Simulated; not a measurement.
Program: an electronic-structure code.

Input file:

```yaml
crystal:
  periodic: [false, false, false]
  atoms:
    - { symbol: "N", position_ang: [-1.190443, -1.408318, 0.172422] }
    - { symbol: Si, position_ang: [0.129348, -0.820629, 1.602185] }
    - { symbol: "N", position_ang: [1.100115, 0.155531, 0.391229] }
    - { symbol: C, position_ang: [0.667207, 1.000504, -0.555648] }
    - { symbol: O, position_ang: [-0.472656, 1.111601, -0.925902] }
    - { symbol: O, position_ang: [1.637128, 1.718139, -1.109577] }
    - { symbol: H, position_ang: [-0.849062, -2.164411, -0.399131] }
    - { symbol: H, position_ang: [-2.064633, -1.698375, 0.581535] }
    - { symbol: H, position_ang: [-0.875451, 0.242942, 1.988032] }
    - { symbol: H, position_ang: [2.09679, 0.13508, 0.483265] }
    - { symbol: H, position_ang: [-1.353127, -0.596353, -0.416681] }
    - { symbol: H, position_ang: [1.251785, 2.26909, -1.777928] }
basis:
  gaussian: { orbitals: def2-SVP }
hamiltonian:
  xc: hf
neb:
  order_check: false
  images: 4
  f_tol: 0.05
  max_iterations: 8
  initial_path: idpp
  climbing: false
  final_atoms:
    - { symbol: "N", position_ang: [-1.19007842, -1.40774743, 0.17194845] }
    - { symbol: Si, position_ang: [0.12907531, -0.82086668, 1.60227123] }
    - { symbol: "N", position_ang: [1.10004487, 0.15595274, 0.39201159] }
    - { symbol: C, position_ang: [0.66653077, 1.00036231, -0.55492894] }
    - { symbol: O, position_ang: [-0.47348532, 1.11214489, -0.92443819] }
    - { symbol: O, position_ang: [1.63666926, 1.71687955, -1.1101368] }
    - { symbol: H, position_ang: [-2.06266543, -1.70331872, 0.58047035] }
    - { symbol: H, position_ang: [-0.84571995, -2.15993829, -0.40283549] }
    - { symbol: H, position_ang: [-0.87555182, 0.24279937, 1.98872385] }
    - { symbol: H, position_ang: [2.09672195, 0.13533657, 0.48352262] }
    - { symbol: H, position_ang: [-1.35582658, -0.59415755, -0.41404693] }
```

Launched with:

```bash
$ dft run input.yaml --threads 2 --pin off --max-ram 3072MiB --backend cpu --events-out ev --progress --plain --runs-dir out
```

Q: What does the program answer?

A: The input was rejected before any iteration.

```
Error: invalid value for `neb.final_atoms`: lists 11 atoms but crystal.atoms has 12 — the final endpoint must contain the same atoms in the same order
```

Cost: the run behind this (12 atoms in its input) lasted 0.02 s of wall time on 2 threads of Arm Neoverse V2. The host was shared, so the time is rough. The program was a development build.
